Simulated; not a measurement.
Results of a calculation; reference values are marked as such.
All-electron atom: Si2+ in [Ne] 4s2 (not the ground configuration). Level of theory: scalar-relativistic Kohn-Sham, PBEsol, spin-unpolarised, spherical densities, point nucleus (a radial shooting solver on a logarithmic mesh with Libxc functionals).

Radial electron density D(r) = 4 pi r^2 rho(r):

r (bohr)  D(r) (e/bohr)
0.01155           2.180
0.01313           2.691
0.01492           3.302
0.01696           4.025
0.01943           4.924
0.02208           5.899
0.0251            6.997
0.02852           8.206
0.03268           9.585
0.03714           10.93
0.04221           12.26
0.04798           13.49
0.05453           14.55
0.06247           15.37
0.071             15.76
0.0807            15.72
0.09172           15.24
0.1042            14.34
0.1194            13.08
0.1357            11.79
0.1543            10.65
0.1753            9.886
0.1993            9.668
0.2283            10.10
0.2595            11.04
0.2949            12.25
0.3352            13.39
0.381             14.09
0.4365            14.06
0.4961            13.16
0.5638            11.51
0.6408            9.354
0.7283            7.025
0.8344            4.742
0.9484            3.022
1.078             1.809
1.225             1.045
1.392            0.5942
1.595            0.3019
1.813            0.1184
2.061           0.01625
2.342           0.02853
2.683            0.1852
3.05             0.4241
3.466            0.6332
3.939            0.7114
4.477            0.6219
5.129            0.4087
5.83             0.2119
6.626           0.08588
7.531           0.02691
8.559          0.006318
9.806         0.0009523
11.14         0.0001116

D(r) has 3 maxima, at r = 0.0751, 0.406, 3.91 bohr, and minima at 0.196, 2.18 bohr, inside which lie 2.20, 10.21 electrons.

Cost: the run behind this took 0.14 s on one thread (processor not recorded).
